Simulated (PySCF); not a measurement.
**Stationary points of ThO2**

These are results of PBE0 in PySCF with Th Stuttgart RSC 1997 with ECP60, O def2-TZVP; scalar-relativistic core potentials, no spin–orbit coupling; density-fitted integrals, not measurements.

Relaxations began from a few typed shapes; open shells are unrestricted. The search is not exhaustive: other isomers or separated fragments can lie lower, and high-lying points may rest on an excited occupation.

```
                                                 spin  group                           bonds                           angles  imaginary modes (cm⁻¹)  ΔE (kJ/mol)  ΔE with ZPE (kJ/mol)
                                              singlet    C2v               Th–O 1.885 Å (×2)                    O–Th–O 118.8°                    none          0.0                   0.0
                                              singlet    D∞h               Th–O 1.881 Å (×2)                    O–Th–O 180.0°              137i, 137i         37.4                     –
                   broken-symmetry Ms = 0 (⟨S²⟩ 0.39)    C2v  O–O 1.461 Å, Th–O 2.055 Å (×2)  O–O–Th 69.2° (×2), O–Th–O 41.6°                    none        479.5                 481.4
singlet (closed shell, unstable to spin polarisation)    C2v  O–O 1.461 Å, Th–O 2.050 Å (×2)  O–O–Th 69.1° (×2), O–Th–O 41.8°                    none        483.1                 485.0
```

The lowest minimum found is the singlet C2v: Th–O 1.885 Å (×2); O–Th–O 118.8°.

Formally Th is in oxidation state +4, with 0 electrons left for the f, d and s shells; the Mulliken f population is 0.95.

For the lowest minimum: spin–orbit coupling, left out here, can matter for elements this heavy.

Run times: 4 timed runs behind this (inputs of 3 atoms) took 30 to 81 s of wall time each, on 4 threads of Arm Neoverse V2. The hosts were shared with other jobs.
